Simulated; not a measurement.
Reactions of BFH6OSi2 (`B[Si](O)(F)[SiH3]`).

Gas-phase electronic energies from the program, PBE0-D4/def2-TZVP geometries. CCSD(T)/CBS is the MP2 limit (def2-TZVPP, def2-QZVPP) plus CCSD(T) − MP2 in def2-TZVPP, frozen cores. This one scheme is used for every species. Double bonds are as drawn, so ΔE can hold a change between cis and trans. DFT in def2-TZVPP. def2 core potentials past Kr. For Hf, Y outer-core shells are correlated without core-valence functions, which leaves a few kJ/mol of doubt a bond. One conformer a species, not always the lowest.

```csv
reaction,PBE0-D4 (kJ/mol),B2PLYP (kJ/mol)
`B[Si](O)(F)[SiH3]` + `C/C=N/O` → `C/C=N\[SiH3]` + `B[Si](O)(O)F`,-309,-337
`B[Si](O)(F)[SiH3]` + `[OH][Hf]([Cl])([Cl])[Cl]` → `[SiH3][O][Hf]([Cl])([Cl])[Cl]` + `B[SiH](O)F`,-99,-125
`B[Si](O)(F)[SiH3]` + `C=C1CO1` → `BC1OC1=C` + `O[SiH](F)[SiH3]`,-43,-51
`B[Si](O)(F)[SiH3]` + `C[O][AlH2]` → `[BH2][AlH][O]C` + `O[SiH](F)[SiH3]`,7,4
`B[Si](O)(F)[SiH3]` + H₂ → `B[SiH](O)F` + SiH₄,-18,-36
`B[Si](O)(F)[SiH3]` + H₂S → `O[Si](F)([SiH3])S` + BH₃,-92,-96
`B[Si](O)(F)[SiH3]` + H–F → `B[Si](F)(F)[SiH3]` + H₂O,-37,-41
`B[Si](O)(F)[SiH3]` + `O[SiH2]F` → `BO[SiH2]F` + `O[SiH](F)[SiH3]`,-154,-169
`B[Si](O)(F)[SiH3]` + `BNCC` → `BN(B)CC` + `O[SiH](F)[SiH3]`,-120,-131
`B[Si](O)(F)[SiH3]` + `[CH3][Y]([OH])[F]` → `B[Si](C)(F)[SiH3]` + `[OH][Y]([OH])[F]`,-105,-103
```

(1) Give the CCSD(T)/CBS values in the same order. (Estimate.)

Largest T1 diagnostic: 0.014, for `[OH][Y]([OH])[F]`.

Answers

(1) Computed: -337, -120, -47, 4, -28, -96, -39, -163, -131, -103 kJ/mol.

Wall times of runs on species here (2 to 14 atoms): PBE0-D4/def2-TZVPP single point (27 runs), 0.05 to 6 s each on 2 to 4 threads, plus one NVIDIA H100 GPU for one of the runs; PBE0-D4/def2-TZVP vibrational analysis (24 runs), 0.15 s to 5 min each on 2 to 4 threads, plus one NVIDIA H100 GPU for one of the runs. They ran on various AMD EPYC, Arm Neoverse and Intel Xeon processors (where recorded). Some hosts and some GPUs were shared, so the times are rough. The program was a development build.
